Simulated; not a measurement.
Neutral oganesson inside a hard spherical wall (all orbitals vanish at R), configuration held at [Rn] 5f14 6d10 7s2 7p6 and not refilled when levels cross. Method: scalar-relativistic Kohn-Sham, PBE, spin-unpolarised, spherical densities, finite nucleus; Fermi nuclear charge, rms radius 6.14 fm (estimated from 0.836 A^(1/3) + 0.57 fm); computed with a radial shooting solver on a logarithmic mesh with Libxc functionals. Eigenvalues in eV, with the zero of energy where the potential of the charges vanishes at infinity; a dash marks a level that is unbound or too diffuse for the functional's potential to be trusted. A positive occupied level is held by the wall or, in an anion where self-interaction has pushed it up, behind a barrier. The pressure on the wall is -dE/dV.

\begin{tabular}{lrrrrrrrrr}
R (bohr) & E (hartree) & kinetic (hartree) & e(6p) & e(6d) & e(7s) & e(7p) & e(7d, empty) & e(6f, empty) & pressure (GPa) \\ \hline
free & -54157.1532 & 75574.454 & -111.98 & -36.095 & -27.767 & -7.114 & - & - & 0 \\
20 & -54157.1532 & 75574.454 & -111.98 & -36.095 & -27.767 & -7.114 & - & - & < 0.0001 \\
12 & -54157.1532 & 75574.454 & -111.98 & -36.094 & -27.766 & -7.113 & 1.303 & 3.480 & 0.000185 \\
8 & -54157.1507 & 75574.479 & -111.85 & -35.969 & -27.649 & -7.011 & 2.665 & 6.360 & 0.129 \\
6 & -54157.1111 & 75574.765 & -110.84 & -34.983 & -26.755 & -6.168 & 5.577 & 9.500 & 3.84 \\
5 & -54156.9787 & 75575.547 & -108.86 & -33.086 & -25.083 & -4.377 & 9.762 & 12.715 & 23.5 \\
4 & -54156.3823 & 75578.590 & -103.80 & -28.349 & -20.920 & 1.029 & 20.459 & 19.549 & 174 \\
3 & -54153.0435 & 75594.119 & -89.358 & -15.192 & -7.743 & 21.230 & 54.917 & 38.137 & 1960 \\
2 & -54123.0878 & 75714.611 & -34.897 & 41.930 & 71.658 & 140.67 & 217.88 & 118.56 & 48600 \\
1.5 & -54027.4468 & 76046.079 & 63.811 & 166.69 & 281.57 & 418.67 & 545.42 & 284.85 & 398000 \\
\end{tabular}

Cost: 10 timed runs behind this needed 0.15 to 0.2 s of wall time each (median 0.16 s), on one thread (processor not recorded).
